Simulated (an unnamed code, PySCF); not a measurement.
Caution: the highest occupied level lies above zero, so the state may not be bound. Caution: the restricted solution is unstable towards spin-unrestricted or complex orbitals, so a lower solution exists and this singlet may not be the ground state. This singlet is an excited state, 0.49 eV above the relaxed triplet at the level B3LYP/aug-cc-pVTZ // PBE0-D3(BJ)/def2-TZVPD (unnamed code).

Cartesian coordinates (Å):
```xyz
7

N      3.0943    -0.0645     0.1469
C      1.9857    -0.3101     0.4423
B      0.6136    -0.7075     0.9066
Si    -0.9923     0.1164     0.0909
H     -1.8715    -0.9618    -0.4795
H     -1.8272     0.7583     1.1640
H     -1.0025     1.1692    -1.0101
```
Charge -1, spin multiplicity 1.

### Question
Predict the total energy and HOMO from PBE-D3(BJ)/def2-TZVPD // PBE0-D3(BJ)/def2-TZVPD (PySCF).

### Answer

The total energy is -11121.41 eV and the HOMO is 0.77 eV.
